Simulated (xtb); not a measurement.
Species: CH$_{2}$GeO, SMILES `O=[CH][GeH]` (charge 0, multiplicity 3).

**Question.** Give a relaxed geometry from GFN2-xTB in xtb 6.7.1.

**Answer.** Several could match; the one computed here: the end point of this relaxation (other conformers can exist; outside a Z-matrix the atoms follow the SMILES, hydrogens last).
Cartesian coordinates (Å) in one orientation:
```xyz
5

O     -1.805    -0.519     0.147
C     -0.696    -0.057    -0.023
Ge     1.065    -0.768     0.516
H     -0.493     0.892    -0.540
H      1.929     0.452    -0.100
```
